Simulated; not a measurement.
`[NH2][Zr]([F])([F])[F]` + `CC(C)N` → `CC(C)[NH][Zr]([F])([F])[F]` + NH₃  (ligand exchange at a Zr–N bond)

Program: an electronic-structure code. Geometries: PBE0-D4/def2-TZVP. ΔE: electronic, gas phase. CCSD(T)/CBS is the MP2 limit (def2-TZVPP, def2-QZVPP) plus CCSD(T) − MP2 in def2-TZVPP, frozen cores. This one scheme is used for every species. Functionals use def2-TZVPP. HSE06 is defined as in plane-wave codes. def2 core potentials past Kr. For Zr outer-core shells are correlated without core-valence functions, which leaves a few kJ/mol of doubt a bond. Each species was taken in one conformer, which may not be the lowest.

Is it downhill or uphill in electronic energy at CCSD(T)/CBS, and by how much? (An estimate is asked.)

The calculation gave: Downhill: ΔE = -14.6 kJ/mol.

What do these levels give: BLYP-D4, HSE06-D4, CCSD/def2-SVP, MP2/def2-TZVPP, SCS-MP2/def2-TZVPP, HF/CBS(def2)? (Best estimate.)

The calculation gave: BLYP-D4 -11.4, HSE06-D4 -9.9, CCSD/def2-SVP -14.7, MP2/def2-TZVPP -18.3, SCS-MP2/def2-TZVPP -14.3, HF/CBS(def2) 5.9 kJ/mol.

Largest T1 diagnostic among the species: 0.017.

The D4 term adds −10.2 kJ/mol with B3LYP and −6.1 kJ/mol with PBE0; it sums over pairs of atoms, weighted by their polarisabilities, and B3LYP, whose exchange is more repulsive, gets the larger term. Leaving LDA and LC-ωPBE aside and taking each functional with its dispersion term where it has one, the values, not all of them listed here, spread over 4.3 kJ/mol, from BLYP-D4 to B2PLYP. LDA lies −7.7 kJ/mol from PBE without D4. At CCSD(T), def2-SVP lies −3.5 kJ/mol from the extrapolated value and def2-TZVPP −1.6 kJ/mol.

B3LYP here is the variant with VWN-RPA as its local correlation; programs differ in this.

Wall times of runs on species here (4 to 16 atoms): BLYP-D4/def2-TZVPP single point (4 runs), 0.46 to 6 s each on 2 to 4 threads, plus one NVIDIA H100 GPU for one of the runs; CCSD(T)/def2-TZVPP single point (4 runs), 1.6 s to 2.2 min each on 2 to 4 threads, plus one NVIDIA H100 GPU for one of the runs. They ran on AMD EPYC 7R13 or Arm Neoverse V2 (where recorded). Some hosts and some GPUs were shared, and the program was a development build.
